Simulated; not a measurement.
Consider the formal loss of a carbene: `CB(N)O` → `[CH2]` (triplet) + `NBO`.

Calculated with an electronic-structure code (gas phase, PBE0-D4/def2-TZVP geometries, no zero-point term in ΔE). CCSD(T)/CBS is frozen-core, at the limit of the def2 triple- and quadruple-zeta sets. DFT in def2-TZVPP. Triplets are unrestricted, without spin–orbit coupling. One conformer a species, not always the lowest.

CCSD(T)/CBS gives +4.94 eV.

Q: Another level gave +4.85 eV. Which?
A. PBE-D4/def2-TZVPP
B. MP2/def2-TZVPP
C. PBE-QIDH/def2-TZVPP
D. LC-ωPBE/def2-TZVPP

A: D. LC-ωPBE 4.85, PBE-D4 5.01, MP2/def2-TZVPP 4.97, PBE-QIDH 4.92 eV.

Q: What do rigid-rotor, harmonic-oscillator terms from PBE0-D4/def2-TZVP frequencies (298.15 K, 1 bar) make of the CCSD(T)/CBS value? (Estimate.)

A: Computed: ΔZPE = -0.30 eV, ΔH = +4.70 eV, ΔS = 154 J/(mol·K), ΔG = +4.23 eV. Open shells count their whole term as degenerate.

Largest T1 diagnostic among the species: 0.012.

In def2-TZVPP, CCSD(T) changes the Hartree–Fock value by +1.43 eV (the triples alone add +0.11 eV) and MP2 changes it by +1.56 eV. Leaving LDA and LC-ωPBE aside and taking each functional with its dispersion term where it has one, the values, not all of them listed here, spread over 0.34 eV, from r2SCAN0-D4 to ωB97X-V. LDA lies +0.77 eV from PBE without D4. The D4 term adds +0.09 eV with B3LYP and +0.05 eV with PBE0; it sums over pairs of atoms, weighted by their polarisabilities, and B3LYP, whose exchange is more repulsive, gets the larger term.

B3LYP here is the variant with VWN-RPA as its local correlation; programs differ in this.

CCSD(T)/CBS has its own doubt, a few kJ/mol and more with outer-core shells, so smaller differences from it don't rank the levels.

Wall times of runs on species here (3 to 10 atoms): PBE-D4/def2-TZVPP single point (3 runs), 0.5 to 2 s each; PBE0-D4/def2-TZVPP single point (3 runs), 0.5 to 2.5 s each; PBE0-D4/def2-TZVP relaxation (3 runs), 2.4 to 46 s each; PBE0-D4/def2-TZVP vibrational analysis (3 runs), 1.9 s to 2.7 min each. They ran on 2 threads of AMD EPYC 7R13 (where recorded). Some hosts were shared, so the times are rough. The program was a development build.
